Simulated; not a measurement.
Nudged elastic band run: H6O3Si

The input (input.yaml):

```yaml
crystal:
  periodic: [false, false, false]
  atoms:
    - { symbol: Si, position_ang: [-0.030105, -0.026063, 0.030895] }
    - { symbol: H, position_ang: [-0.043078, 0.510976, 1.438378] }
    - { symbol: H, position_ang: [1.226226, 0.090281, -0.760152] }
    - { symbol: O, position_ang: [-1.053032, 0.998888, -0.820525] }
    - { symbol: H, position_ang: [-1.752193, 1.399581, -0.271026] }
    - { symbol: O, position_ang: [-0.830095, -1.516199, -0.105173] }
    - { symbol: H, position_ang: [-1.531307, -1.442483, -0.785691] }
    - { symbol: O, position_ang: [1.261278, -1.624604, 1.111437] }
    - { symbol: H, position_ang: [0.637907, -2.252498, 0.658849] }
    - { symbol: H, position_ang: [0.9424, -1.60708, 2.038308] }
basis:
  gaussian: { orbitals: "6-31G*" }
hamiltonian:
  xc: lda
neb:
  order_check: false
  images: 5
  f_tol: 0.03
  max_iterations: 60
  final_atoms:
    - { symbol: Si, position_ang: [0.08344808, -0.50664703, -0.61929532] }
    - { symbol: H, position_ang: [0.08544922, 0.00569932, 2.3170667] }
    - { symbol: H, position_ang: [0.84690334, -0.15390479, -1.85080513] }
    - { symbol: O, position_ang: [-0.29315507, 0.80786989, 0.30775271] }
    - { symbol: H, position_ang: [-1.25802939, 0.96604823, 0.34677509] }
    - { symbol: O, position_ang: [-1.400025, -1.15398387, -0.96239995] }
    - { symbol: H, position_ang: [-1.39961364, -2.03285635, -1.38779679] }
    - { symbol: O, position_ang: [1.08603805, -1.50219769, 0.21718829] }
    - { symbol: H, position_ang: [0.89044045, -1.53356168, 1.17676376] }
    - { symbol: H, position_ang: [0.18654495, -0.36566704, 2.99005063] }
  initial_path:
    images:
      - { positions_ang: [[-0.030105, -0.026063, 0.030895], [-0.043078, 0.510976, 1.438378], [1.226226, 0.090281, -0.760152], [-1.053032, 0.998888, -0.820525], [-1.752193, 1.399581, -0.271026], [-0.830095, -1.516199, -0.105173], [-1.531307, -1.442483, -0.785691], [1.261278, -1.624604, 1.111437], [0.637907, -2.252498, 0.658849], [0.9424, -1.60708, 2.038308]] }
      - { positions_ang: [[-0.0224485, -0.0160038, 0.02252246], [-0.01587633, 0.33253639, 1.56391117], [1.26980378, 0.06487836, -0.67840447], [-0.97337319, 1.12669474, -0.71762534], [-1.76041677, 1.31752858, -0.41855871], [-0.82357514, -1.46384901, -0.25512735], [-1.43584102, -1.57418777, -0.45011303], [1.18875177, -1.60742521, 0.93396578], [0.58411015, -2.30319432, 0.60447331], [0.81686626, -1.34617897, 1.93025619]] }
      - { positions_ang: [[-0.01479201, -0.00594459, 0.01414992], [0.01132534, 0.15409678, 1.68944434], [1.31338156, 0.03947572, -0.59665694], [-0.89371439, 1.25450148, -0.61472568], [-1.76864054, 1.23547617, -0.56609143], [-0.81705529, -1.41149901, -0.4050817], [-1.34037505, -1.70589254, -0.11453506], [1.11622554, -1.59024641, 0.75649455], [0.5303133, -2.35389064, 0.55009761], [0.69133253, -1.08527795, 1.82220438]] }
      - { positions_ang: [[-0.00713551, 0.00411461, 0.00577738], [0.03852701, -0.02434283, 1.81497751], [1.35695934, 0.01407308, -0.51490942], [-0.81405558, 1.38230821, -0.51182601], [-1.77686431, 1.15342375, -0.71362414], [-0.81053543, -1.35914902, -0.55503606], [-1.24490907, -1.83759731, 0.22104292], [1.04369931, -1.57306762, 0.57902333], [0.47651645, -2.40458696, 0.49572192], [0.56579879, -0.82437692, 1.71415257]] }
      - { positions_ang: [[0.02305902, -0.16613927, -0.20258019], [0.05416775, -0.01432878, 1.98234057], [1.18694068, -0.04191954, -0.96020799], [-0.64042207, 1.19082877, -0.23863311], [-1.60391934, 1.09096524, -0.36015773], [-1.00703195, -1.29076063, -0.69082402], [-1.29647726, -1.90268366, -0.31523699], [1.05781222, -1.54944431, 0.45841165], [0.61449112, -2.1142452, 0.72273587], [0.43938084, -0.67147363, 2.13945193]] }
      - { positions_ang: [[0.05325355, -0.33639315, -0.41093776], [0.06980849, -0.00431473, 2.14970364], [1.01692201, -0.09791216, -1.40550656], [-0.46678857, 0.99934933, 0.0345598], [-1.43097436, 1.02850674, -0.00669132], [-1.20352847, -1.22237225, -0.82661198], [-1.34804545, -1.96777, -0.85151689], [1.07192514, -1.525821, 0.33779997], [0.75246578, -1.82390344, 0.94974982], [0.3129629, -0.51857033, 2.56475128]] }
      - { positions_ang: [[0.08344808, -0.50664703, -0.61929532], [0.08544922, 0.00569932, 2.3170667], [0.84690334, -0.15390479, -1.85080513], [-0.29315507, 0.80786989, 0.30775271], [-1.25802939, 0.96604823, 0.34677509], [-1.400025, -1.15398387, -0.96239995], [-1.39961364, -2.03285635, -1.38779679], [1.08603805, -1.50219769, 0.21718829], [0.89044045, -1.53356168, 1.17676376], [0.18654495, -0.36566704, 2.99005063]] }
```

Launched with:

```bash
$ dft run input.yaml --threads 1 --pin off --max-ram 2048MiB --backend cpu --events-out ev --progress --plain --runs-dir out
```

Output, in part (warnings, iteration lines):

```
NEB end point (image 0): max|allowed force component| = 1.807e-2 eV/Å (the criterion of neb.relax_end_points is 1.000e-2)
NEB end point (image 6): max|allowed force component| = 2.576e-2 eV/Å (the criterion of neb.relax_end_points is 1.000e-2)
NEB iter   1: max|band force component| = 5.281e1 eV/Å  barrier→ = 7.5472 eV  barrier← = 8.3212 eV  Δτ_max = 0.2000 Å  (178 SCF iters)
NEB iter   2: max|band force component| = 5.462e0 eV/Å  barrier→ = 2.0453 eV  barrier← = 2.8193 eV  Δτ_max = 0.2000 Å  (153 SCF iters)
NEB iter   3: max|band force component| = 3.011e0 eV/Å  barrier→ = 1.5267 eV  barrier← = 2.3006 eV  Δτ_max = 0.2000 Å  (138 SCF iters)
NEB iter   4: max|band force component| = 1.841e0 eV/Å  barrier→ = 1.1958 eV  barrier← = 1.9697 eV  Δτ_max = 0.1165 Å  (144 SCF iters)
NEB iter   5: max|band force component| = 1.243e0 eV/Å  barrier→ = 1.1185 eV  barrier← = 1.8925 eV  Δτ_max = 0.1972 Å  (129 SCF iters)
NEB iter   6: max|band force component| = 8.106e-1 eV/Å  barrier→ = 1.0485 eV  barrier← = 1.8225 eV  Δτ_max = 0.1240 Å  (132 SCF iters)
NEB iter   7: max|band force component| = 8.651e0 eV/Å  barrier→ = 1.6739 eV  barrier← = 2.4479 eV  Δτ_max = 0.0623 Å  (130 SCF iters)
NEB iter   8: max|band force component| = 4.091e0 eV/Å  barrier→ = 0.9918 eV  barrier← = 1.7658 eV  Δτ_max = 0.1246 Å  (126 SCF iters)
NEB iter   9: max|band force component| = 1.385e0 eV/Å  barrier→ = 1.1964 eV  barrier← = 1.9704 eV  Δτ_max = 0.2000 Å  (131 SCF iters)
NEB iter  10: max|band force component| = 2.586e0 eV/Å  barrier→ = 1.7816 eV  barrier← = 2.5555 eV  Δτ_max = 0.1003 Å  (143 SCF iters)
NEB iter  11: max|band force component| = 1.019e0 eV/Å  barrier→ = 1.5503 eV  barrier← = 2.3243 eV  Δτ_max = 0.1749 Å  (132 SCF iters)
NEB iter  12: max|band force component| = 9.527e-1 eV/Å  barrier→ = 1.2365 eV  barrier← = 2.0104 eV  Δτ_max = 0.0981 Å  (134 SCF iters)
NEB iter  13: max|band force component| = 1.550e0 eV/Å  barrier→ = 1.0558 eV  barrier← = 1.8298 eV  Δτ_max = 0.0481 Å  (127 SCF iters)
NEB iter  14: max|band force component| = 8.612e-1 eV/Å  barrier→ = 0.8694 eV  barrier← = 1.6434 eV  Δτ_max = 0.0954 Å  (123 SCF iters)
NEB iter  15: max|band force component| = 7.903e-1 eV/Å  barrier→ = 0.6253 eV  barrier← = 1.3992 eV  Δτ_max = 0.0969 Å  (128 SCF iters)
NEB iter  16: max|band force component| = 6.905e-1 eV/Å  barrier→ = 0.6377 eV  barrier← = 1.4117 eV  Δτ_max = 0.0961 Å  (128 SCF iters)
NEB iter  17: max|band force component| = 8.474e-1 eV/Å  barrier→ = 0.6041 eV  barrier← = 1.3780 eV  Δτ_max = 0.0478 Å  (129 SCF iters)
NEB iter  18: max|band force component| = 7.274e-1 eV/Å  barrier→ = 0.6879 eV  barrier← = 1.4619 eV  CI = image 4  Δτ_max = 0.0964 Å  (120 SCF iters)
NEB iter  19: max|band force component| = 8.702e-1 eV/Å  barrier→ = 0.7372 eV  barrier← = 1.5111 eV  CI = image 4  Δτ_max = 0.0955 Å  (128 SCF iters)
NEB iter  20: max|band force component| = 8.470e-1 eV/Å  barrier→ = 0.8571 eV  barrier← = 1.6311 eV  CI = image 4  Δτ_max = 0.1926 Å  (129 SCF iters)
NEB iter  21: max|band force component| = 9.760e-1 eV/Å  barrier→ = 1.2581 eV  barrier← = 2.0320 eV  CI = image 4  Δτ_max = 0.1913 Å  (141 SCF iters)
NEB iter  22: max|band force component| = 1.025e0 eV/Å  barrier→ = 1.4362 eV  barrier← = 2.2102 eV  CI = image 4  Δτ_max = 0.1784 Å  (131 SCF iters)
NEB iter  23: max|band force component| = 6.796e-1 eV/Å  barrier→ = 1.3331 eV  barrier← = 2.1070 eV  CI = image 4  Δτ_max = 0.1680 Å  (137 SCF iters)
NEB iter  24: max|band force component| = 6.695e-1 eV/Å  barrier→ = 1.3158 eV  barrier← = 2.0898 eV  CI = image 4  Δτ_max = 0.0972 Å  (129 SCF iters)
NEB iter  25: max|band force component| = 2.856e-1 eV/Å  barrier→ = 1.3101 eV  barrier← = 2.0840 eV  CI = image 4  Δτ_max = 0.1224 Å  (130 SCF iters)
NEB iter  26: max|band force component| = 1.740e-1 eV/Å  barrier→ = 1.3053 eV  barrier← = 2.0792 eV  CI = image 4  Δτ_max = 0.1443 Å  (124 SCF iters)
NEB iter  27: max|band force component| = 1.476e-1 eV/Å  barrier→ = 1.3035 eV  barrier← = 2.0774 eV  CI = image 4  Δτ_max = 0.0500 Å  (127 SCF iters)
NEB iter  28: max|band force component| = 1.319e-1 eV/Å  barrier→ = 1.3019 eV  barrier← = 2.0758 eV  CI = image 4  Δτ_max = 0.0489 Å  (123 SCF iters)
NEB iter  29: max|band force component| = 1.044e-1 eV/Å  barrier→ = 1.2980 eV  barrier← = 2.0719 eV  CI = image 4  Δτ_max = 0.1686 Å  (123 SCF iters)
NEB iter  30: max|band force component| = 1.277e-1 eV/Å  barrier→ = 1.2928 eV  barrier← = 2.0667 eV  CI = image 4  Δτ_max = 0.0832 Å  (124 SCF iters)
NEB iter  31: max|band force component| = 1.417e-1 eV/Å  barrier→ = 1.2824 eV  barrier← = 2.0564 eV  CI = image 4  Δτ_max = 0.0843 Å  (123 SCF iters)
NEB iter  32: max|band force component| = 1.894e-1 eV/Å  barrier→ = 1.2601 eV  barrier← = 2.0341 eV  CI = image 4  Δτ_max = 0.0840 Å  (128 SCF iters)
NEB iter  33: max|band force component| = 2.390e-1 eV/Å  barrier→ = 1.2391 eV  barrier← = 2.0130 eV  CI = image 4  Δτ_max = 0.0842 Å  (124 SCF iters)
NEB iter  34: max|band force component| = 2.555e-1 eV/Å  barrier→ = 1.2112 eV  barrier← = 1.9852 eV  CI = image 4  Δτ_max = 0.0847 Å  (123 SCF iters)
NEB iter  35: max|band force component| = 3.038e-1 eV/Å  barrier→ = 1.1841 eV  barrier← = 1.9580 eV  CI = image 4  Δτ_max = 0.1649 Å  (130 SCF iters)
NEB iter  36: max|band force component| = 2.565e-1 eV/Å  barrier→ = 1.1531 eV  barrier← = 1.9270 eV  CI = image 4  Δτ_max = 0.1686 Å  (129 SCF iters)
NEB iter  37: max|band force component| = 1.727e-1 eV/Å  barrier→ = 1.1321 eV  barrier← = 1.9061 eV  CI = image 4  Δτ_max = 0.0866 Å  (133 SCF iters)
NEB iter  38: max|band force component| = 3.159e-1 eV/Å  barrier→ = 1.1177 eV  barrier← = 1.8916 eV  CI = image 4  Δτ_max = 0.0436 Å  (122 SCF iters)
NEB iter  39: max|band force component| = 3.218e-1 eV/Å  barrier→ = 1.1062 eV  barrier← = 1.8801 eV  CI = image 4  Δτ_max = 0.0883 Å  (119 SCF iters)
NEB iter  40: max|band force component| = 1.953e-1 eV/Å  barrier→ = 1.0991 eV  barrier← = 1.8731 eV  CI = image 4  Δτ_max = 0.1743 Å  (124 SCF iters)
NEB iter  41: max|band force component| = 3.082e-1 eV/Å  barrier→ = 1.0987 eV  barrier← = 1.8727 eV  CI = image 4  Δτ_max = 0.0877 Å  (136 SCF iters)
NEB iter  42: max|band force component| = 1.879e-1 eV/Å  barrier→ = 1.0897 eV  barrier← = 1.8636 eV  CI = image 4  Δτ_max = 0.0881 Å  (132 SCF iters)
NEB iter  43: max|band force component| = 2.739e-1 eV/Å  barrier→ = 1.0857 eV  barrier← = 1.8596 eV  CI = image 4  Δτ_max = 0.0439 Å  (132 SCF iters)
NEB iter  44: max|band force component| = 9.977e-2 eV/Å  barrier→ = 1.0856 eV  barrier← = 1.8595 eV  CI = image 4  Δτ_max = 0.0866 Å  (122 SCF iters)
NEB iter  45: max|band force component| = 2.100e-1 eV/Å  barrier→ = 1.0840 eV  barrier← = 1.8580 eV  CI = image 4  Δτ_max = 0.0433 Å  (130 SCF iters)
NEB iter  46: max|band force component| = 1.322e-1 eV/Å  barrier→ = 1.0836 eV  barrier← = 1.8576 eV  CI = image 4  Δτ_max = 0.0822 Å  (123 SCF iters)
NEB iter  47: max|band force component| = 1.370e-1 eV/Å  barrier→ = 1.0832 eV  barrier← = 1.8572 eV  CI = image 4  Δτ_max = 0.0853 Å  (125 SCF iters)
NEB iter  48: max|band force component| = 1.146e-1 eV/Å  barrier→ = 1.0828 eV  barrier← = 1.8568 eV  CI = image 4  Δτ_max = 0.0872 Å  (126 SCF iters)
NEB iter  49: max|band force component| = 1.476e-1 eV/Å  barrier→ = 1.0828 eV  barrier← = 1.8568 eV  CI = image 4  Δτ_max = 0.0437 Å  (125 SCF iters)
NEB iter  50: max|band force component| = 1.757e-1 eV/Å  barrier→ = 1.0828 eV  barrier← = 1.8568 eV  CI = image 4  Δτ_max = 0.0217 Å  (121 SCF iters)
NEB iter  51: max|band force component| = 1.617e-1 eV/Å  barrier→ = 1.0827 eV  barrier← = 1.8566 eV  CI = image 4  Δτ_max = 0.0216 Å  (121 SCF iters)
NEB iter  52: max|band force component| = 2.085e-1 eV/Å  barrier→ = 1.0827 eV  barrier← = 1.8566 eV  CI = image 4  Δτ_max = 0.0108 Å  (125 SCF iters)
NEB iter  53: max|band force component| = 1.163e-1 eV/Å  barrier→ = 1.0828 eV  barrier← = 1.8567 eV  CI = image 4  Δτ_max = 0.0217 Å  (118 SCF iters)
NEB iter  54: max|band force component| = 1.396e-1 eV/Å  barrier→ = 1.0827 eV  barrier← = 1.8567 eV  CI = image 4  Δτ_max = 0.0433 Å  (115 SCF iters)
NEB iter  55: max|band force component| = 1.618e-1 eV/Å  barrier→ = 1.0827 eV  barrier← = 1.8567 eV  CI = image 4  Δτ_max = 0.0865 Å  (120 SCF iters)
NEB iter  56: max|band force component| = 1.591e-1 eV/Å  barrier→ = 1.0827 eV  barrier← = 1.8567 eV  CI = image 4  Δτ_max = 0.0865 Å  (119 SCF iters)
NEB iter  57: max|band force component| = 2.860e-1 eV/Å  barrier→ = 1.0827 eV  barrier← = 1.8567 eV  CI = image 4  Δτ_max = 0.0432 Å  (130 SCF iters)
NEB iter  58: max|band force component| = 1.626e-1 eV/Å  barrier→ = 1.0828 eV  barrier← = 1.8567 eV  CI = image 4  Δτ_max = 0.0867 Å  (125 SCF iters)
NEB iter  59: max|band force component| = 1.266e-1 eV/Å  barrier→ = 1.0827 eV  barrier← = 1.8567 eV  CI = image 4  Δτ_max = 0.0864 Å  (123 SCF iters)
NEB iter  60: max|band force component| = 7.094e-2 eV/Å  barrier→ = 1.0827 eV  barrier← = 1.8567 eV  CI = image 4  Δτ_max = 0.1667 Å  (125 SCF iters)
Error: NEB band did not converge after 60 iterations: max|band force component| = 7.09e-2 eV/Å (threshold 3.0e-2); raise `neb.max_iterations` in a new run, which can start from the last band evaluated (`neb.initial_path`, with `crystal.atoms` and `neb.final_atoms` set to its first and last images), …
```

The run ended unconverged. The band didn't meet its force threshold, so its energies are provisional: the largest band force was still 0.07 eV/Å, and over the last iterations the top stayed at 1.08 eV. Neighbouring images lie up to 3.4 Å apart, so the band is torn or far too coarse. Inner images lie below an end point, which means an intermediate or an end that isn't the lowest structure nearby. The orbitals stay closed-shell, which can raise the energy where a bond breaks towards radicals; this wasn't checked here.

Final band (atoms are numbered from 1 in the order of the input):

```tsv
image	path coordinate (Å)	energy (kcal/mol)	Si1–H2 (Å)	O8–H10 (Å)	Si1–O8 (Å)
0	0.00	0.0	1.51	0.98	2.32
1	2.13	0.6	1.52	0.98	3.15
2	4.27	-1.4	1.53	0.99	3.28
3	6.41	2.2	1.52	0.99	2.86
4	8.55	25.0	1.72	1.15	1.87
5	11.91	-16.5	4.50	2.32	1.65
6	15.27	-17.8	2.98	3.13	1.64
```

Run time: 7.2 min on 1 thread of Arm Neoverse V1 (shared host), peak memory 0.12 GiB.
